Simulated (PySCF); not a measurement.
SMILES [CH2]=[Ta+2]12345678([CH3])(<-[cH]9[cH]->1[cH]->2[cH-]->3[cH]->49)<-[cH]1[cH]->5[cH]->6[cH-]->7[cH]->81, C$_{12}$H$_{15}$Ta: shieldings with and without spin–orbit coupling

Geometry:
```tsv
atom	x (Å)	y (Å)	z (Å)
Ta1	0.056	-0.136	-0.003
C2	-1.626	-0.680	1.529
C3	-1.471	0.727	1.578
C4	-0.180	1.006	2.054
C5	0.474	-0.226	2.287
C6	-0.431	-1.268	1.984
H7	-2.535	-1.207	1.267
H8	-2.237	1.456	1.345
H9	0.212	1.987	2.284
H10	1.452	-0.347	2.733
H11	-0.266	-2.326	2.144
C12	0.473	-0.133	-2.295
C13	-0.180	1.088	-2.012
C14	-1.470	0.791	-1.547
C15	-1.626	-0.616	-1.555
C16	-0.432	-1.186	-2.034
H17	1.452	-0.236	-2.745
H18	0.212	2.078	-2.201
H19	-2.236	1.511	-1.284
H20	-2.535	-1.154	-1.315
H21	-0.267	-2.236	-2.237
C22	1.718	1.454	0.030
H23	2.352	1.348	-0.848
H24	2.342	1.326	0.912
H25	1.298	2.459	0.040
C26	1.526	-1.529	-0.031
H27	1.962	-1.957	-0.929
H28	1.962	-1.994	0.849
```

Method: GIAO shieldings at PBE0/pcSseg-1 (x2c-TZVPall-2c with s functions decontracted on Ta), isolated molecule, finite nuclei, structure from GFN1-xTB; PySCF 2.14 with density-fitted X2C routines.

Equivalent atoms are averaged.

Isotropic shieldings, scalar-relativistic X2C:
```tsv
atoms	σ (ppm)
Ta1	5201
C2/C3/C4/C5/C6/C12/C13/C14/C15/C16	84.6
C22	186.9
C26	-80.8
H7/H8/H9/H10/H11/H17/H18/H19/H20/H21	26.29
H23/H24/H25	32.10
H27/H28	20.43
```

**Question.** Give the shieldings of the two-component calculation and the changes.

**Answer.** 
| atoms | place against the nearest atom past Zn | spin change | σ, full (ppm) |
| --- | --- | --- | --- |
| Ta1 | itself | +3295 | 8496 |
| C2/C3/C4/C5/C6/C12/C13/C14/C15/C16 | bonded | +0.1 | 84.7 |
| C22 | bonded | +5.2 | 192.0 |
| C26 | bonded | -3.3 | -84.1 |
| H7/H8/H9/H10/H11/H17/H18/H19/H20/H21 | 2 bonds away | -0.12 | 26.17 |
| H23/H24/H25 | 2 bonds away | -0.27 | 31.83 |
| H27/H28 | 2 bonds away | -1.19 | 19.24 |

Spin change: spin–orbit X2C less spin-free X2C; at a heavy nucleus it also holds the spin-dependent field terms, which shield all compounds of the element alike (a few ppm at F already). Among H and C the largest spin change is at C22 (bonded): shielded by 5.2 ppm, so its chemical shift falls against a spin-free estimate.

**Question.** How much does spin–orbit coupling lower the total energy, and what happens to the HOMO–LUMO gap?

**Answer.** With screened-nuclear spin–orbit coupling the energy falls by 294.1 eV, nearly all of it in the cores of the heavy atoms; the gap goes from 4.90 to 4.89 eV.

Time and hardware: of two timed runs behind this (inputs of 28 atoms), the shorter needed 4.3 min of wall time and the longer 15 min, on 2 threads of Intel Xeon Platinum 8375C. The hosts were shared with other jobs, which can slow a run.
